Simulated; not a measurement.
B₂C₃, relaxed as a singlet with RKS r2SCAN-D4/def2-SVP, starting from the GFN1-xTB geometry. Force threshold 0.02 eV/Å.

The restricted singlet is unstable towards broken spin symmetry in Hartree–Fock (as tested in another run); at r2SCAN-D4/def2-SVP this wasn't settled. Another isomer (singlet) lies 0.75 eV lower at PBE0-D4/def2-TZVP; other spin states weren't run for this one.

Start:

```xyz
5

B    -0.8388   -0.2882   -1.0464
B     0.6519    0.0681   -1.2046
C     0.1258    0.1517    1.5378
C     0.5141    0.5729    0.2645
C    -0.4530   -0.5045    0.4487
```

| step | energy (eV) | largest force component (eV/Å) | SCF passes |
| --- | --- | --- | --- |
| 1 | -4446.3505 | 1.135 | 32 |
| 2 | -4446.4206 | 0.572 | 34 |
| 3 | -4446.4357 | 0.098 | 37 |
| 4 | -4446.4361 | 0.041 | 38 |
| 5 | -4446.4362 | 0.049 | 30 |
| 6 (rejected) | -4446.4060 | 2.870 | 42 |
| 7 | -4446.4379 | 0.274 | 36 |
| 8 | -4446.4546 | 0.852 | 43 |
| 9 | -4446.4878 | 2.039 | 44 |
| 10 (rejected) | -4446.4507 | 5.387 | 43 |
| 11 | -4446.5735 | 2.706 | 44 |
| 12 | -4446.8019 | 3.215 | 43 |
| 13 (rejected) | -4446.7730 | 4.057 | 40 |
| 14 | -4447.1083 | 1.142 | 41 |
| 15 | -4447.2439 | 1.055 | 41 |
| 16 | -4447.2908 | 1.168 | 40 |
| 17 (rejected) | -4447.1919 | 2.011 | 40 |
| 18 | -4447.3229 | 1.177 | 36 |
| 19 | -4447.3338 | 0.705 | 40 |
| 20 | -4447.3477 | 0.375 | 35 |
| 21 | -4447.3495 | 0.246 | 35 |
| 22 | -4447.3506 | 0.010 | 34 |

Force components are those of the run's own axes.

End:

```tsv
atom	x (Å)	y (Å)	z (Å)
B1	-0.891	-0.592	-1.150
B2	0.414	0.185	-1.008
C3	0.154	0.178	1.525
C4	0.821	0.513	0.462
C5	-0.498	-0.284	0.172
```

Bonds formed: B2–C5 (atoms count from 1).

No frequencies were taken in this run, so the end may be a saddle point.

Hardware: 2 threads of Arm Neoverse V1 on a shared host. Wall time 35 s.
